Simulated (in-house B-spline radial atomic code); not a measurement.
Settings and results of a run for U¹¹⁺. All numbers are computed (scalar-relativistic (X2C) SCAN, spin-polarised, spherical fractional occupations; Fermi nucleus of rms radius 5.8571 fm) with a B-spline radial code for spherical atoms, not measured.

Command:
```bash
python run_scf.py task.json out
```
Settings (nuclear radius in fm, mass in u):
```
Z                92
configuration    [Xe] 4f14 5d10 6s2 6p1
hamiltonian      x2c
method           scan,scan
spin_polarised   True
nucleus          fermi
rms_radius       5.8571
atomic_mass      238.05079
speed_of_light   137.035999084
```

Output (hartree, bohr):
```
 radial grid: 65 intervals, B-splines of order 8, outer radius 16.4103 bohr

 iter        energy (Eh)    residual
    1      -27960.015781    4.75e-01
    2      -27960.044732    4.30e-03
    3      -27960.044744    1.88e-03
    4      -27960.044747    8.37e-04
    5      -27960.044748    7.77e-05
    6      -27960.044748    1.84e-05
    7      -27960.044748    1.19e-06
    8      -27960.044748    4.68e-07

 total energy                    -27960.04475
 kinetic                           34244.7299
 electron-nucleus                 -71692.3615
 Hartree                            9968.2665
 exchange-correlation               -480.6796

 orbital      occ     eigenvalue          <r>       <r^2>       <1/r>       r_max
 1s up      1.000     -4251.8024    0.0127162 0.000233768     141.598    0.007052
 1s down    1.000     -4251.7994    0.0127162 0.000233768     141.598    0.007052
 2s up      1.000      -800.8785    0.0562832   0.0038283     33.9163     0.04806
 2s down    1.000      -800.8770    0.0562832  0.00382829     33.9162     0.04806
 2p up      3.000      -671.9631    0.0525507  0.00340314     24.7771      0.0404
 2p down    3.000      -671.9605    0.0525507  0.00340314     24.7771      0.0404
 3s up      1.000      -207.4013     0.147081   0.0249243     11.9675      0.1367
 3s down    1.000      -207.3994     0.147081   0.0249243     11.9674      0.1367
 3p up      3.000      -171.2644      0.15081   0.0265165     9.58376      0.1387
 3p down    3.000      -171.2622      0.15081   0.0265164     9.58369      0.1387
 3d up      5.000      -137.4372     0.138326   0.0223768     8.65938       0.114
 3d down    5.000      -137.4348     0.138326   0.0223768     8.65937       0.114
 4s up      1.000       -57.6575     0.319892    0.115637     5.01632      0.3052
 4s down    1.000       -57.6551       0.3199    0.115641     5.01599      0.3052
 4p up      3.000       -45.7140     0.342871    0.133667     4.18509      0.3241
 4p down    3.000       -45.7118     0.342869    0.133663     4.18497      0.3242
 4d up      5.000       -32.9530     0.357666    0.147304     3.71421      0.3286
 4d down    5.000       -32.9499     0.357649    0.147289     3.71433      0.3286
 5s up      1.000       -17.4088     0.665529    0.494542     2.19294      0.6337
 5s down    1.000       -17.4095     0.666189    0.495514     2.19021      0.6336
 5p up      3.000       -13.6590     0.740681    0.614519     1.85102      0.7002
 5p down    3.000       -13.6630     0.740999    0.614902      1.8494      0.7005
 4f up      7.000       -19.8110     0.354248    0.146884     3.35512      0.2859
 4f down    7.000       -19.8067     0.354203    0.146848     3.35546      0.2859
 5d up      5.000        -9.4542     0.856528    0.828521     1.54724       0.787
 5d down    5.000        -9.4485     0.854777    0.824924     1.55007      0.7873
 6s up      1.000        -6.9805      1.32659     1.94757     1.03171       1.279
 6s down    1.000        -6.9262      1.32157      1.9335     1.03898        1.28
 6p up      1.000        -5.8008      1.49343     2.46909    0.886211       1.442
```

Cost of the run: 0.86 s on 1 thread of Arm Neoverse N1, on a shared host.

One-electron X2C: radii and densities carry no picture-change correction, so inner-shell <1/r> comes out high (for 1s by about 2 % at Z = 33, 5 % at 54, 10 % at 75, 30 % at 118) and <r> low.
